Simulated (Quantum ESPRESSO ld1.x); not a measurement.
Results of a calculation; reference values are marked as such.
The mendelevium ion Md88+, configuration [Ne] 3s2 3p1. Level of theory: scalar-relativistic Kohn-Sham, LDA (Slater exchange, VWN5 correlation), spin-unpolarised, spherical densities, point nucleus (ld1.x of Quantum ESPRESSO 7.5).

Radial electron density D(r) = 4 pi r^2 rho(r):

```
   r/bohr * D(r) (the largest magnitude, 174, reaches the edge; | marks zero)
0.0006267 |      *
0.0007009 |       *
0.0007903 |        *
0.0008839 |         *
0.0009887 |           *
 0.001115 |            *
 0.001247 |              *
 0.001406 |                *
 0.001572 |                  *
 0.001759 |                     *
 0.001983 |                       *
 0.002218 |                          *
 0.002501 |                             *
 0.002797 |                               *
 0.003129 |                                  *
 0.003528 |                                     *
 0.003946 |                                        *
 0.004449 |                                          *
 0.004976 |                                            *
 0.005566 |                                             *
 0.006275 |                                              *
 0.007019 |                                              *
 0.007914 |                                             *
 0.008852 |                                            *
 0.009901 |                                           *
  0.01116 |                                        *
  0.01249 |                                       *
  0.01408 |                                     *
  0.01575 |                                    *
  0.01761 |                                     *
  0.01986 |                                      *
  0.02221 |                                         *
  0.02484 |                                             *
  0.02801 |                                                 *
  0.03133 |                                                    *
  0.03533 |                                                      *
  0.03951 |                                                     *
   0.0442 |                                                  *
  0.04983 |                                           *
  0.05574 |                                    *
  0.06284 |                           *
  0.07029 |                     *
  0.07862 |                *
  0.08864 |             *
  0.09915 |            *
   0.1118 |           *
    0.125 |         *
   0.1399 |       *
   0.1577 |     *
   0.1764 |  *
   0.1989 | *
   0.2224 |*
   0.2488 *
   0.2805 *
   0.3138 *
   0.3538 *
   0.3957 *
```

D(r) has 2 maxima, at r = 0.00674, 0.0359 bohr, and minima at 0.0160 bohr, inside which lie 1.90 electrons.

Time and hardware: the calculation behind this took 1.5 s (wall time) on one thread (processor not recorded).
